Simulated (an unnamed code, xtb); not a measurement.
One start relaxed at several levels (xtb for GFN2-xTB, else the unnamed code in def2-TZVP; the unnamed code runs restricted): C2H9NSi2 (intended: SMILES N[C@@H]1C[SiH2][SiH2]1), torsions set: H6-N1-C2-Si5 = 0 deg.

```xyz
14

N     -1.8161    -0.7232     0.0843
C     -0.5674    -0.3376    -0.5723
C      0.6571    -1.1065    -0.0205
Si     1.6491     0.3269     0.6652
Si    -0.0825     1.4190    -0.1219
H     -2.1441     0.0878     0.6573
H     -2.5504    -0.9090    -0.6379
H     -0.6547    -0.4461    -1.6751
H      1.2160    -1.6112    -0.8365
H      0.3940    -1.8240     0.7858
H      2.8825     0.5742    -0.0959
H      1.7048     0.3208     2.1343
H     -0.9276     1.9943     0.9351
H      0.2394     2.2346    -1.3019
```
Charge 0, spin multiplicity 1.

Bonds are judged by distance (1.2 times the sum of covalent radii, 1.32 for bridging hydrogen, 1.5 where pieces are held stiffly; atoms across a flat four-ring of two O, N, S or halogen bridges, and doubly bridged s-block atoms, are not joined).

| level | first stationary point | lowering from it (kcal/mol) | final structure | point group | C–C bonds (Å) | C–N bonds (Å) | C–Si bonds (Å) | lowest mode (cm⁻¹) | rough cost (core-s, shared machine) |
|---|---|---|---|---|---|---|---|---|---|
| GFN2-xTB | minimum | 0.0 | same bonds | C1 | 1.550 | 1.454 | 1.921 to 1.956 | 63 | - |
| PBE | minimum | 0.0 | same bonds | C1 | 1.557 | 1.465 | 1.920 to 1.956 | 117 | 400 |
| PBE0 | minimum | 0.0 | same bonds | C1 | (withheld) | 1.454 | (withheld) | (withheld) | 800 |

Estimate the withheld PBE0 entries.


- PBE0, C–C bonds (Å): 1.547
- PBE0, C–Si bonds (Å): 1.906 to 1.937
- PBE0, lowest mode (cm⁻¹): 121

GFN2-xTB: Another start of this set ends 0.94 kcal/mol lower at this level (same bonds; that end against this one: another conformation, C–C–N–H torsions 57/62° against 67/174°; C1).
PBE: Another start of this set ends 0.81 kcal/mol lower at this level (same bonds; that end against this one: another conformation, C–C–N–H torsions 58/60° against 71/171°; C1).
PBE0: Another start of this set ends 1.08 kcal/mol lower at this level (same bonds; that end against this one: another conformation, C–C–N–H torsions 58/62° against 70/172°; C1).
